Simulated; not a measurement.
One start relaxed at several levels (unnamed code in def2-TZVP; the program runs unrestricted): GeH3(iBu), multiplicity 3.

```xyz
17

Ge     1.8581     0.9400    -0.0224
C      0.5517    -0.1053     1.0568
C     -0.7456    -0.4320     0.3924
C     -0.6087    -1.5222    -0.7059
C     -1.3849     0.8291    -0.2312
H      3.1398     0.9644     0.7442
H      2.1212     0.3417    -1.3802
H      1.4249     2.3602    -0.1875
H      0.3242     0.4759     1.9512
H      1.0346    -1.0832     1.3732
H     -1.4579    -0.8262     1.1303
H      0.1355    -1.1819    -1.4707
H     -1.5296    -1.7294    -1.2095
H     -0.2340    -2.4194    -0.2973
H     -0.8424     1.1165    -1.1173
H     -1.3692     1.6346     0.4860
H     -2.4178     0.6371    -0.5123
```
Charge 0, spin multiplicity 3.

Bonds are judged by distance (1.2 times the sum of covalent radii, 1.32 for bridging hydrogen, 1.5 where pieces are held stiffly; atoms across a flat four-ring of two O, N, S or halogen bridges, and doubly bridged s-block atoms, are not joined).

The multiplicity alone is fixed; the levels may sit in different spatial states.

```json
[
 {"level": "PBE", "first stationary point": "very flat minimum (lowest mode 6i cm⁻¹; its symmetry is not resolved)", "lowering from it (kcal/mol)": "0.0", "final structure": "complex of C4H9 + GeH3 (closest contact H···H 3.1 Å), [CH2]C(C)C.[GeH3]", "point group": "C1", "C–C bonds (Å)": "1.488 to 1.536", "C–H bonds (Å)": "1.091 to 1.115", "Ge–H bonds (Å)": "1.551", "lowest mode (cm⁻¹)": "6i", "rough cost (core-s, shared machine)": "2000"},
 {"level": "r2SCAN", "first stationary point": "very flat minimum (lowest mode 12 cm⁻¹; its symmetry is not resolved)", "lowering from it (kcal/mol)": "0.0", "final structure": "complex of C4H9 + GeH3 (closest contact H···H 3.1 Å), [CH2]C(C)C.[GeH3]", "point group": "C1", "C–C bonds (Å)": "1.487 to 1.531", "C–H bonds (Å)": "1.084 to 1.106", "Ge–H bonds (Å)": "1.535", "lowest mode (cm⁻¹)": "12", "rough cost (core-s, shared machine)": "2000"},
 {"level": "B3LYP (VWN5)", "first stationary point": "no bound minimum reached, the pieces drift apart", "lowering from it (kcal/mol)": "0.0", "final structure": "separated C4H9 + GeH3 (closest contact H···H 5.9 Å), [CH2]C(C)C.[GeH3]", "point group": "C1", "C–C bonds (Å)": "1.489 to 1.535", "C–H bonds (Å)": "1.083 to 1.105", "Ge–H bonds (Å)": "1.544", "lowest mode (cm⁻¹)": "-", "rough cost (core-s, shared machine)": "2000"},
 {"level": "PBE0", "first stationary point": "very flat minimum (lowest mode 7i cm⁻¹; its symmetry is not resolved)", "lowering from it (kcal/mol)": "0.0", "final structure": "complex of C4H9 + GeH3 (closest contact H···H 3.0 Å), [CH2]C(C)C.[GeH3]", "point group": "C1", "C–C bonds (Å)": "1.484 to 1.526", "C–H bonds (Å)": "1.084 to 1.105", "Ge–H bonds (Å)": "1.539", "lowest mode (cm⁻¹)": "7i", "rough cost (core-s, shared machine)": "3000"}
]
```

At the end point <S²> = 2.01. Which piece holds the spin is not read from the run. Distances between the pieces and their soft modes are only loosely converged.
PBE: At this level the state lies 74.0 kcal/mol above the end found at multiplicity 1.
r2SCAN: At this level the state lies 71.4 kcal/mol above the end found at multiplicity 1.
B3LYP (VWN5): At this level the state lies 70.2 kcal/mol above the end found at multiplicity 1.
PBE0: At this level the state lies 74.2 kcal/mol above the end found at multiplicity 1.
